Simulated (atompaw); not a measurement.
**LDA (PW92) PAW (atompaw) dataset for rhenium (Re), scalar-relativistic all-electron reference.**

The input file (atompaw 4.2.0.5):

```
Re 75
LDA-PW scalarrelativistic loggrid 2001 logderivrange -5 5 251
6 6 5 4 0 0
6 0 1.5
6 1 0.5
5 2 5
0 0 0
c
c
c
c
c
v
c
c
c
c
v
c
c
v
v
3
3.00 2.95 2.70 2.95
y
-0.15
n
y
1.1
n
y
0.35
n
y
-2.25
n
custom polynom vanderbiltortho besselshape
4 0 troulliermartins
3.00
2.00
3.00
3.00
3.00
3.00
1.05
1.05
PWSCFOUT
UPFDX 0.0125d0 UPFXMIN -7.d0 UPFZMESH 75.d0
END
```

Command:

```bash
atompaw < Re.input > Re.log
```

The program printed (summary file):

```
[... start of the log left out ...]
         rc =    3.0181283919792654
        irc =         1522
   rc_shape =    2.9568071113954466
    rc_vloc =    2.7051570777782055
    rc_core =    2.9568071113954466
   Vloc: Norm-conserving Troullier-Martins with l= 4;e=   0.0000E+00
   Projector type: polynomial pseudization + Vanderbilt ortho.
   Bessel compensation charge shape zeroed at   2.9568E+00

 Number of basis functions     8
 No.   n  nodes  l      Energy         Cp coeff         Occ
  1    6    5    0   -0.4965623E+00  0.3100735E+01  0.1500000E+01
  2  999    6    0   -0.1500000E+00  0.8984588E+01  0.0000000E+00
  3    6    4    1   -0.1391791E+00  0.2994134E+03  0.5000000E+00
  4  999    5    1    0.1100000E+01  0.6660278E+01  0.0000000E+00
  5    5    2    2   -0.4680179E+00 -0.6372799E+01  0.5000000E+01
  6  999    3    2    0.3500000E+00 -0.4777152E+01  0.0000000E+00
  7    4    0    3   -0.3194757E+01 -0.1810180E+02  0.1400000E+02
  8  999    1    3   -0.2250000E+01 -0.5475024E+04  0.0000000E+00

 Eigenvalues of overlap operator (in the basis of projectors):
    1       -1.13175606E+02
    2        1.73473600E-01
    3        2.60279889E+00
    4        3.78071875E+00
    5        3.99925253E+00
    6        1.43559351E+02
    7        7.54863974E+02
    8        2.46779058E+06

The overlap operator has at least one negative eigenvalue!
It might be not positive definite...
Program is stopping.
This probably means that your projectors are too similar
or that your PAW basis is incomplete.
Advice: try to change your input parameters (f.i. : reference energies).
```

The run stopped because the overlap operator built from these waves and projectors is not positive definite.

The run took about 23 s on one core of a shared server CPU.
